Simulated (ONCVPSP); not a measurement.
## Hardness and transferability of assorted potentials

Generated with ld1.x 7.5 (TM, RRKJ, ultrasoft, PAW), atompaw 4.2 or ONCVPSP 4.0.1. The cutoff is in Ry: for ld1.x and atompaw files where the sum of valence levels is converged to 10 mRy in a Bessel basis, for ONCV files where the hardest occupied wave has 1 mHa per electron of residual kinetic energy. The error is the largest all-electron minus pseudo excitation energy over each file’s own four to seven test configurations (ionisations up to +4, promotions, holes and added fractions of an electron), all of which were solved. The labels leave out finer settings (local radius, basis sizes, second energies), which also bear on the numbers. Spin-polarised tests are not counted. The rows are a selection from randomly drawn settings: files with unsolved tests, undetermined cutoffs or missed reference levels are left out.

A true bound ghost makes a file unfit for plane-wave use even where its test errors are small: the radial tests pick states by their node count and pass the ghost by.

| element | potential | cutoff (Ry) | largest error (meV) | bound ghosts |
| --- | --- | --- | --- | --- |
| O | ONCV, LDA (Perdew-Zunger), scalar-relativistic, rc 0.80/1.60/1.35 (spd), local smoothed, core correction no, reference 2s2 2p2, qcut 7.3/9.4/6.9, projectors 1/3/2 | 229 | +297 | none |
| Si | ONCV, PBE, scalar-relativistic, rc 0.80/0.60 (sp), local smoothed, core correction yes, reference 2s2 2p6 3s2, qcut 17.3/28.2, projectors 3/1 | 480 | -35 | none |
| Cl | ONCV, PBEsol, scalar-relativistic, rc 1.40/1.00 (sp), local smoothed, core correction yes, reference 3s1.75 3p5.25, qcut 4.3/7.7, projectors 1/2 | 97 | +259 | none |
| As | ONCV, PBEsol, scalar-relativistic, rc 1.72/2.18/0.82 (spd), local smoothed, core correction yes, reference 3d10 4s2 4p3, qcut 3/4.1/22, projectors 2/1/2 | 343 | -50 | s, p |
| Tc | ONCV, BLYP, scalar-relativistic, rc 1.85/1.55/1.40 (spd), local smoothed, core correction yes, reference 4s2 4p6 4d5 5s1, qcut 7.5/10.4/6.2, projectors 2/1/2 | 61 | -157 | none |
| Ir | ONCV, PBE, scalar-relativistic, rc 1.55/1.75/2.50 (spd), local smoothed, core correction no, reference 5s2 5p6 5d7 6s1, qcut 6.7/9.7/5.4, projectors 3/1/2 | 48 | +104 | none |
| Lr | ONCV, LDA (Perdew-Zunger), scalar-relativistic, rc 1.85/2.40/2.35/1.20 (spdf), local smoothed, core correction yes, reference 5f14 6s2 6p6 7s1 7p2, qcut 5.9/5.3/3.7/11.8, projectors 2/2/1/2 | 153 | +27 | s, p, d |

Q: Fill in the row for La: ONCV, LDA (Perdew-Wang 92), scalar-relativistic, rc 2.60/1.75/1.30/2.30 (spdf), local smoothed, core correction yes, reference 4d10 5s2 5p6 5d1 6s1.75, qcut 5.2/4.9/9.9/4.6, projectors 2/2/3/1.

A: cutoff 96 Ry, largest error +966 meV, bound ghosts: s.

Q: Fill in the row for Ce: ONCV, PBE, fully relativistic, rc 2.20/2.00/2.75/1.50 (spdf), local smoothed, core correction yes, reference 4f1 5s2 5p6 5d1 6s2, qcut 5.2/3.7/3.3/11.1, projectors 2/2/2/2.

A: cutoff 105 Ry, largest error +3.5 meV, bound ghosts: s, p3/2, p1/2.

Cost: 9 timed runs behind this needed 2.4 to 8.3 s of wall time each (median 4.3 s), on one thread (processor not recorded).
